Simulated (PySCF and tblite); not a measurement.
Results of a calculation; reference values are marked as such.
C₈H₁₁N, numbered as in [CH3:1][NH:2][CH2:3][c:4]1[cH:5][cH:6][cH:7][cH:8][cH:9]1.

Conformers came from 90 starts (ETKDG and KDG, MMFF94s, GFN2-xTB); geometries are PBE0-D3(BJ)/def2-SVP. Weights use PBE0-D3(BJ)/def2-SVPD (IEF-PCM, chloroform) energies plus GFN2-xTB zero-point and thermal terms (modes under about 100 cm⁻¹ blended into free rotors). Symmetry numbers and mirror images are counted. Conformers within 3 kcal/mol (GFN2-xTB free energy) were kept, 8 at most. Codes: tblite and PySCF.

Rotational constants are equilibrium values for the commonest isotopes; dipoles come from the energy level named and are polarised by its solvent model.

Torsions listed: C1–N2–C3–C4, N2–C3–C4–C5. Of a mirror pair one member is shown.

```tsv
conformer	shape	symmetry
1	-74°, 148°	C1 (pair)
2	-177°, -147°	C1 (pair)
3	62°, -97°	C1 (pair)
```

(1) Give the rotational constants and dipole components.

## Answers

(1) 
```json
{"conformer": "1", "A (MHz)": "3610", "B (MHz)": "1041", "C (MHz)": "921", "abs μa (D)": "1.22", "abs μb (D)": "0.93", "abs μc (D)": "0.02", "κ": "-0.91", "Ic−Ia−Ib (u Å²)": "-77.0"}
{"conformer": "2", "A (MHz)": "4676", "B (MHz)": "885", "C (MHz)": "763", "abs μa (D)": "0.70", "abs μb (D)": "0.83", "abs μc (D)": "0.63", "κ": "-0.94", "Ic−Ia−Ib (u Å²)": "-17.1"}
{"conformer": "3", "A (MHz)": "3380", "B (MHz)": "1076", "C (MHz)": "954", "abs μa (D)": "0.82", "abs μb (D)": "0.02", "abs μc (D)": "0.62", "κ": "-0.90", "Ic−Ia−Ib (u Å²)": "-89.7"}
```

Timing: the calculation behind this (20 atoms in its input) needed 5.9 min of wall time on one thread of Arm Neoverse V1. The host was shared, so the time is rough.
